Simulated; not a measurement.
System: C$_{3}$H$_{8}$S, charge 0, multiplicity 1. 
Geometry from a B3LYP-D3(BJ)/def2-TZVP optimisation:
```
C
H 1 1.0922
H 1 1.0938 2 106.37
C 1 1.5232 2 109.02 3 117.51
H 4 1.0908 1 111.06 2 -179.23
H 4 1.0920 5 107.05 1 120.69
C 1 1.5275 2 110.32 3 -118.99
H 7 1.0912 1 111.08 2 58.58
H 7 1.0925 8 107.75 1 -122.13
H 7 1.0925 8 107.75 9 -115.92
S 4 1.8277 5 109.07 6 112.19
H 11 1.3437 4 96.79 5 62.42
```

Basis-set convergence of Hartree-Fock and CCSD(T) correlation energies (hartree) with the program. Correlated levels leave the core frozen unless marked. No spin-orbit coupling. No relativistic terms.

```json
[
 {"basis": "cc-pV(D+d)Z", "functions": "105", "E(HF)": "-515.80595", "E(corr, CCSD(T))": "-0.65420", "rough core time": "under 20 s"},
 {"basis": "cc-pV(T+d)Z", "functions": "241", "E(HF)": "___", "E(corr, CCSD(T))": "___", "rough core time": "5 min"}
]
```

**Question.** Some entries are withheld; supply them.

**Answer.** 
- cc-pV(T+d)Z, E(HF): -515.85530
- cc-pV(T+d)Z, E(corr, CCSD(T)): -0.79761
